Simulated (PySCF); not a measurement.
**Shifts of the heteroatoms**

Molfile (atoms numbered from 1):
```
C6H8N2OSi
     RDKit          3D

 18 18  0  0  0  0  0  0  0  0999 V2000
    0.7206   -1.7127    2.0427 N   0  0  0  0  0  0  0  0  0  0  0  0
    1.3080   -1.2320    1.1879 C   0  0  0  0  0  0  0  0  0  0  0  0
    2.0072   -0.6205    0.0884 C   0  0  0  0  0  0  0  0  0  0  0  0
    1.0096   -0.2318   -1.0208 C   0  0  0  0  0  0  0  0  0  0  0  0
    0.0217    0.7637   -0.5193 C   0  0  0  0  0  0  0  0  0  0  0  0
    0.1664    2.1706   -0.4772 C   0  0  0  0  0  0  0  0  0  0  0  0
   -0.8790    2.7314    0.0624 N   0  0  0  0  0  0  0  0  0  0  0  0
   -1.7314    1.7363    0.3933 O   0  0  0  0  0  0  0  0  0  0  0  0
   -1.2099    0.5467    0.0549 C   0  0  0  0  0  0  0  0  0  0  0  0
   -2.2495   -0.9692    0.4625 Si  0  0  0  0  0  4  0  0  0  0  0  0
    2.5286    0.2681    0.4562 H   0  0  0  0  0  0  0  0  0  0  0  0
    2.7473   -1.3272   -0.2970 H   0  0  0  0  0  0  0  0  0  0  0  0
    0.4871   -1.1259   -1.3657 H   0  0  0  0  0  0  0  0  0  0  0  0
    1.5687    0.1927   -1.8575 H   0  0  0  0  0  0  0  0  0  0  0  0
    0.9831    2.7712   -0.8255 H   0  0  0  0  0  0  0  0  0  0  0  0
   -2.2512   -1.1566    1.9063 H   0  0  0  0  0  0  0  0  0  0  0  0
   -1.6455   -2.0975   -0.2465 H   0  0  0  0  0  0  0  0  0  0  0  0
   -3.5906   -0.7010   -0.0568 H   0  0  0  0  0  0  0  0  0  0  0  0
  1  2  3  0
  2  3  1  0
  3  4  1  0
  4  5  1  0
  5  6  1  0
  6  7  2  0
  7  8  1  0
  8  9  1  0
  9 10  1  0
  9  5  2  0
  3 11  1  0
  3 12  1  0
  4 13  1  0
  4 14  1  0
  6 15  1  0
 10 16  1  0
 10 17  1  0
 10 18  1  0
M  END
```

Computational details: σ from GIAO-PBE0/pcSseg-1, structure optimised with GFN2-xTB, in PySCF (isolated molecule, non-relativistic Hamiltonian, one computed conformer, fast rotation and ring inversion assumed for equivalent nuclei).

**Question.** Where does ²⁹Si resonate?

**Answer.** 
| atoms | environment | σ (ppm) | δ (ppm) |
| --- | --- | --- | --- |
| Si10 | silicon bonded to C, 3 H | 438.4 | -80.4 |

Shieldings were converted by a linear fit to measured shifts: ²⁹Si: δ = 279.94 − 0.822σ (rms 8.9 ppm, 72 shifts, 25.8 ppm with the 6 outliers that the fit left out vs TMS, solution or neat liquid). A few per cent of atoms miss by over 2 rms, more outside the fitted compound classes.

On a 500 MHz spectrometer ²⁹Si resonates near 99.3 MHz, so 1 ppm is 99.3 Hz.

**Question.** What are the ¹⁵N shifts?

**Answer.** 
| atoms | environment | σ (ppm) | δ (ppm) |
| --- | --- | --- | --- |
| N7 | pyridine-type nitrogen of an azole | -174.8 | 13.0 |
| N1 | nitrile nitrogen | -36.4 | -114.5 |

Shieldings were converted by a linear fit to measured shifts: ¹⁵N (scatter 6.3 ppm rms vs CH3NO2, solution or neat liquid). Occasional misses reach two or three times the rms, and more in compound classes unlike the fitted ones.

On a 600 MHz spectrometer ¹⁵N resonates near 60.8 MHz, so 1 ppm is 60.8 Hz.

**Question.** Predict the ¹⁷O NMR data.

**Answer.** 
| atoms | environment | σ (ppm) | δ (ppm) |
| --- | --- | --- | --- |
| O8 | aromatic ring oxygen | -98.9 | 356.8 |

Shieldings were converted by a linear fit to measured shifts: ¹⁷O: δ = 266.70 − 0.911σ (rms 10.7 ppm, 155 shifts, 12.2 ppm with the 3 outliers that the fit left out vs liquid water, solution or neat liquid). A few per cent of atoms miss by over 2 rms, more outside the fitted compound classes.

On a 300 MHz spectrometer ¹⁷O resonates near 40.7 MHz, so 1 ppm is 40.7 Hz.

Run time: the PBE0/pcSseg-1 NMR shielding run behind this (18 atoms in its input) needed 76 s on one thread of Arm Neoverse N1, with a peak memory of 1 GiB. The host was shared with other jobs.
